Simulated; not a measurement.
Species: the lutetium ion Lu13+. Configuration: [Kr] 4d10 4f10 5s1.75 6s0.25 (fractional occupations, a model configuration).

All-electron calculation, scalar-relativistic Kohn-Sham, PBE, spin-polarised, spherical densities, finite nucleus; open shells are filled with parallel spins first (spin-orbit coupling, left out, can overturn this in heavy ions); Fermi nuclear charge, rms radius 5.37 fm. Program: a radial shooting solver on a logarithmic mesh with Libxc functionals.

Energy parts (Ry):
part                       energy
total                 -29010.5641
kinetic                31701.0284
electron-nucleus      -70303.5427
Hartree                10172.2402
exchange-correlation    -580.2899

Orbitals (lengths in bohr, moments of r in powers of bohr):
orbital,occ.,eigenvalue (Ry),<1/r>
1s up,1,-4667.504,82.19
1s down,1,-4667.500,82.19
2s up,1,-811.4846,19.18
2s down,1,-811.4769,19.18
2p up,3,-716.4823,17.56
2p down,3,-716.4761,17.56
3s up,1,-199.7644,7.090
3s down,1,-199.5777,7.095
3p up,3,-171.2398,6.588
3p down,3,-171.0529,6.593
3d up,5,-136.9418,6.236
3d down,5,-136.7989,6.240
4s up,1,-55.76086,3.028
4s down,1,-55.40777,3.025
4p up,3,-46.29356,2.772
4p down,3,-45.94907,2.769
4d up,5,-33.91822,2.484
4d down,5,-33.57827,2.480
4f up,7,-20.06809,2.092
4f down,3,-19.72257,2.086
5s up,1,-21.34154,1.354
5s down,0.75,-21.11571,1.346
6s up,0.25,-11.45899,0.7605
6s down,0,-11.31372,0.7634

The highest occupied level is 6s up at -155.91 eV. The electron density at the nucleus is 1.177e+06 e/bohr^3 (large components only). Summed over all electrons, <r^2> = 13.29 bohr^2, which gives a Langevin (diamagnetic) susceptibility term of -10.5 x 10^-6 cm^3/mol.

Time and hardware: the calculation behind this took 0.38 s (wall time) on one thread (processor not recorded).
